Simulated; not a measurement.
C₃H₃, charge +1, singlet, at a GFN2-xTB geometry (a state made from the parent by changing its charge). Base run: CCSD(T)/6-31G*.

The input:
Input:
```yaml
crystal:
  periodic: [false, false, false]
  atoms:
    - {symbol: C, position_ang: [1.25797872, 0.12602999, 0.41916556]}
    - {symbol: C, position_ang: [0.09546177, 0.00580433, 0.03329170]}
    - {symbol: C, position_ang: [-1.16600528, -0.11676867, -0.38853805]}
    - {symbol: H, position_ang: [2.26494815, 0.24117708, 0.74906539]}
    - {symbol: H, position_ang: [-1.66396864, 0.70751037, -0.89936708]}
    - {symbol: H, position_ang: [-1.72559073, -1.03908139, -0.23321361]}
basis:
  gaussian:
    orbitals: 6-31G*
total_charge: 1
magnetization: {spin_polarized: false}
correlation: {method: ccsd_t}
```

Each row names what was changed in the base input (with any setting that the change needs).

```tsv
change	ΔE vs base (kcal/mol)	MP2 correlation (Eh)	CC correlation without the perturbative part (Eh)	basis functions
base	0.000	-0.34614	-0.37280	51
electrons = all	[?]	[?]	[?]	51
reference functional = pbe0	[?]	-	[?]	51
diis_vectors = 4	0.000	-0.34614	-0.37280	51
method = mp2	28.26	-0.34614	-	51
fitting = cc-pVTZ-JKFIT (mean field), cc-pVTZ-RIFIT (correlation)	0.024	-0.34612	-0.37279	51
method = bccd	12.45	-0.34614	-0.37134	51
method = rpa	[?]	-	-	51
accuracy = high	0.000	-0.34615	-0.37280	51
diis_vectors = 2	0.000	-0.34614	-0.37280	51
```

### Question
Complete the blanks.

### Answer

- electrons = all, ΔE vs base (kcal/mol): -8.91
- electrons = all, MP2 correlation (Eh): -0.36042
- electrons = all, CC correlation without the perturbative part (Eh): -0.38677
- reference functional = pbe0, ΔE vs base (kcal/mol): 1.23
- reference functional = pbe0, CC correlation without the perturbative part (Eh): -0.38505
- method = rpa, ΔE vs base (kcal/mol): -0.64
